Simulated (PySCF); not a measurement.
**r²SCAN beside CCSD(T) along the halogens: bonds to Rb**

r²SCAN and CCSD(T) in PySCF with def2-SVP on every atom (core potentials on Rb, I, At), for the lowest determinant that a PBE0 search found; no spin–orbit coupling.

```tsv
molecule	state (unpaired electrons)	r²SCAN Re (Å)	r²SCAN ωe (cm⁻¹)	r²SCAN De (eV)	CCSD(T) Re (Å)	CCSD(T) ωe (cm⁻¹)	CCSD(T) De (eV)
RbF	singlet (closed shell)	2.313	390	4.51	?	?	?
RbCl	singlet (closed shell)	2.832	241	4.25	2.832	248	3.59
RbBr	singlet (closed shell)	3.004	171	3.96	3.013	175	3.47
RbI	singlet (closed shell)	3.246	136	3.49	3.260	137	3.04
RbAt	singlet (closed shell)	3.335	119	3.22	3.351	120	2.87
```

(1) Estimate the CCSD(T) values of RbF by adding the mean shift from r²SCAN to CCSD(T) of the other rows, and compare with the calculation.

(2) What are the mean differences of r²SCAN from CCSD(T) over the whole series?

In a basis of this size CCSD(T) is itself not converged; it tends to give bonds that are too long and too weak.

Correlated steps freeze the inner cores (1 to 9 orbitals); shallow outer-core shells are correlated. Correlated levels converge slowly with the basis: in double zeta they bind strong bonds too weakly, by up to about 1 eV, and carry superposition errors of some tenths. These are scalar-relativistic numbers at best; spin–orbit coupling would shift them, the dissociation energy most. Where the molecule has an RHF reference, its open-shell atoms are computed with UHF.

Results:

(1) The mean shifts are +1.0 pm, +3 cm⁻¹ and -0.49 eV, which give 2.323 Å, 393 cm⁻¹ and 4.02 eV. CCSD(T)/def2-SVP gives Re = 2.322 Å, ωe = 399 cm⁻¹, De = 3.95 eV.

(2) Re -1.0 pm, ωe -4 cm⁻¹, De +0.50 eV.
